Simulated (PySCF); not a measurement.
C2H14Si4, SMILES [SiH3]C([SiH3])C([SiH3])[SiH3].

Geometry optimised at ωB97X-D3(BJ)/def2-SVP. The values are those of a single conformer.

Two levels are set side by side: PBE/def2-TZVP (PySCF) and M06-2X/def2-TZVP (PySCF). Same geometry, gas phase. Differences are taken from unrounded values.

| quantity | PBE |
|---|---|
| orbital gap (eV) | 5.89 |
| highest occupied level (eV) | -6.89 |
| lowest empty level (eV) | -1.00 |
| dipole moment (D) | 0.74 |

Task: These are the PBE values. What does M06-2X give? (Estimate from the structure and the level; the computed values follow.)

Result: 
```
quantity                     M06-2X  PBE minus M06-2X
---------------------------  ------  ----------------
orbital gap (eV)               9.60             -3.71
highest occupied level (eV)   -9.04              2.14
lowest empty level (eV)        0.56             -1.56
dipole moment (D)              0.67              0.07
```

PBE's occupied levels lie high since its potential decays too fast outside the molecule; exact exchange lowers them and widens the gap. Differences between two approximate levels are no errors against the true value.

Rough cost on one machine, each run with all the roots and properties that it gave: M06-2X against PBE about 2 times.
